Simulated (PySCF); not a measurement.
Geometry (Å), X unknown:
```json
{"atom": "X1", "x": "1.32", "y": "0.66", "z": "-0.80"}
{"atom": "F2", "x": "1.38", "y": "2.59", "z": "-0.69"}
{"atom": "F3", "x": "2.47", "y": "-0.64", "z": "-1.64"}
{"atom": "F4", "x": "0.72", "y": "-0.10", "z": "1.07"}
{"atom": "X5", "x": "-1.28", "y": "-0.68", "z": "0.78"}
{"atom": "F6", "x": "-2.42", "y": "0.62", "z": "1.64"}
{"atom": "F7", "x": "-1.35", "y": "-2.61", "z": "0.66"}
{"atom": "F8", "x": "-0.69", "y": "0.08", "z": "-1.10"}
```

Total charge 0, multiplicity 1, PBE0-D3(BJ)/def2-SVP geometry.

GIAO shieldings of the other atoms, PBE0, x2c-TZVPall-2c with free s on X and pcSseg-1 elsewhere, two-component X2C with screened spin–orbit coupling, gas phase (PySCF).

| atoms | spin-free (ppm) | with spin–orbit (ppm) |
| --- | --- | --- |
| F2/F3/F6/F7 | 388.3 | 389.6 |
| F4/F8 | 374.7 | 376.3 |

The difference holds spin–orbit coupling and the nuclei's own spin-dependent field terms, which count from fluorine on.

Task: What is X, and roughly what is its own shielding with spin–orbit coupling?

Result: X is indium (In); σ = 4456 ppm at X1. The compound is (F2In-mu-F)2.

Timing: of two timed runs behind this (inputs of 8 atoms), the shorter took 2.4 min of wall time and the longer 8 min, on one thread of Arm Neoverse V2. The hosts were shared with other jobs, which can slow a run.
